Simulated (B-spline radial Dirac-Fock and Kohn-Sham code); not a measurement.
Binding energies of Np⁵⁸⁺ at several levels of theory

System: Np⁵⁸⁺, [Ar] 3d10 4s2 4p5.

The density-functional columns are spherical, spin-unpolarised Dirac-Kohn-Sham results without Breit or QED terms: −ε is minus the orbital energy of the initial state and ΔSCF the difference of two total energies. The reference in the last column comes from Dirac-Fock (average of configuration) total-energy differences with a finite nucleus, the Breit interaction including its frequency dependence, and self-energy and vacuum-polarisation corrections. All numbers are from a radial B-spline solver, in eV; a selection of levels is shown. The Kohn-Sham columns are given as differences from the reference. For the 1s level of heavy atoms much of the gap between ΔSCF and the reference is the Breit and QED part, -767.5 eV here; for other levels the error of the functional can be larger.

```tsv
level	LDA −ε − DF	LDA ΔSCF − DF	Dirac-Fock
1s	-60.6	+764.6	122075.0
2s	-217.2	-27.0	25814.3
2p1/2	-141.6	+96.9	24991.4
3s	-138.6	-60.3	8971.9
3p1/2	-111.2	-27.8	8610.3
3d3/2	-79.4	+6.6	7090.0
3d5/2	-82.7	+0.3	6894.9
4s	-45.1	-4.6	4287.6
4p	-29.6	+9.5	3903.0
```

Values without a named source are computed, but for edge energies of neutral atoms, which are taken from tables.
